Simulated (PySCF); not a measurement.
Gas-phase reaction: 3 GeH₂ + C₄H₆ (cyclic) + 4 C₂H₆ ⇌ 3 Ge(CH₃)₄

Energies from PySCF (xtb for GFN2), thermal terms from the rigid-rotor harmonic-oscillator model, ideal gas at 1 bar. † marks an energy on the PBE0/def2-TZVP geometry and frequencies; other levels use their own. CCSD(T) freezes the core. All species are closed-shell singlets. Ge: all electrons, no relativistic terms. GeH₂: computed as isolated molecules; such fragments, hydroxides, amides, oligomers or adducts are transient or little studied in the gas. CCSD(T) isn't extrapolated to the basis-set limit.

```
level              ΔH°(298 K), kJ
-----------------  --------------
CCSD(T)/def2-SVP†            -803
GFN2-xTB                        ?
HF/def2-TZVP†                   ?
PBE/def2-SVP                 -822
r2SCAN/def2-TZVP†            -960
```

**Question.** Complete the blanks.

**Answer.** 
- GFN2-xTB, ΔH°(298 K), kJ: -163
- HF/def2-TZVP†, ΔH°(298 K), kJ: -753
